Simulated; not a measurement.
The structure below was handed to an optimiser as a first guess. C3H8ClSi (intended: SMILES [CH2][Si](C)(C)Cl), torsions set: C3-Si2-C4-H11 = 0 deg, C4-Si2-C3-H8 = 120 deg.

```xyz
13

C     -0.5661     1.8369    -0.0745
Si     0.0411     0.1543     0.4039
C      1.6492    -0.3001    -0.5133
C     -1.3052    -1.1581     0.1174
Cl     0.4969     0.1834     2.4122
H      0.0780     2.7020    -0.0833
H     -1.5932     2.0382    -0.3331
H      1.9224     0.4655    -1.2319
H      2.4803    -0.3991     0.1777
H      1.5485    -1.2376    -1.0508
H     -0.9484    -1.9600    -0.5228
H     -1.6236    -1.6041     1.0542
H     -2.1802    -0.7216    -0.3553
```
Charge 0, spin multiplicity 2.

Q: What does the optimisation end at, by B3LYP (VWN5)/def2-TZVP, unrestricted as run?

A: After 18 energy evaluations the energy has fallen by 4.01 kcal/mol and the intended bonds are there. The end point (Cs): minimum. The set torsions now read 58, 62°.

Final geometry:
Distances (Å): C1–Si2 1.842, C1–H6 1.085, C1–H7 1.085, Si2–C3 1.869, Si2–C4 1.869, Si2–Cl5 2.103, C3–H8 1.093, C3–H9 1.092, C3–H10 1.092, C4–H11 1.092, C4–H12 1.092, C4–H13 1.093; angles (°): Si2–C1–H6 122.7, Si2–C1–H7 122.7, H6–C1–H7 114.4, C1–Si2–C3 111.2, C1–Si2–C4 111.2, C1–Si2–Cl5 107.5, C3–Si2–C4 112.6, C3–Si2–Cl5 107.0, C4–Si2–Cl5 107.0, Si2–C3–H8 110.6, Si2–C3–H9 111.0, Si2–C3–H10 110.9, H8–C3–H9 108.1, H8–C3–H10 108.2, H9–C3–H10 107.9, Si2–C4–H11 110.9, Si2–C4–H12 111.0, Si2–C4–H13 110.6, H11–C4–H12 107.9, H11–C4–H13 108.2, H12–C4–H13 108.1.

At the end point <S²> = 0.75. Bonds are judged by distance (1.2 times the sum of covalent radii, 1.32 for bridging hydrogen, 1.5 where pieces are held stiffly; atoms across a flat four-ring of two O, N, S or halogen bridges, and doubly bridged s-block atoms, are not joined).
